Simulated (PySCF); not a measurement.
Isomers of C8H11P, from PySCF, PBE0-D3(BJ)/def2-SVP geometry optimisation, gas phase. One conformer each, no zero-point energy, no frequencies.

Question: Which isomer lies lower at this level?
A. `Cc1cpcc(C)c1C`: A = 1691, B = 1471, C = 798.3 MHz, dipole 2.70 D
B. `[CH2:1]=[CH:2][c:3]1[cH:4][pH:5][c:6]([CH3:7])[c:8]1[CH3:9]` with C1–C2–C3–C4 -28°: A = 2165, B = 1106, C = 749.4 MHz, dipole 1.21 D

Answer: A. That is `Cc1cpcc(C)c1C`, 30.4 kcal/mol below the other.

```csv
SMILES,mapped SMILES,E (Eh),relative (kcal/mol),relative (kJ/mol),dipole (D)
Cc1cpcc(C)c1C,[CH3:1][c:2]1[cH:3][p:4][cH:5][c:6]([CH3:7])[c:8]1[CH3:9],-652.01088,0.0,0.0,2.70
C=Cc1c[pH]c(C)c1C,[CH2:1]=[CH:2][c:3]1[cH:4][pH:5][c:6]([CH3:7])[c:8]1[CH3:9],-651.96236,30.4,127.4,1.21
```

Timing: of two timed runs behind this (PBE0-D3(BJ)/def2-SVP geometry optimisation), the shorter took 74 s of wall time and the longer 2.9 min, on one thread of Arm Neoverse V1 or Intel Xeon 6975P-C. Shared hosts.
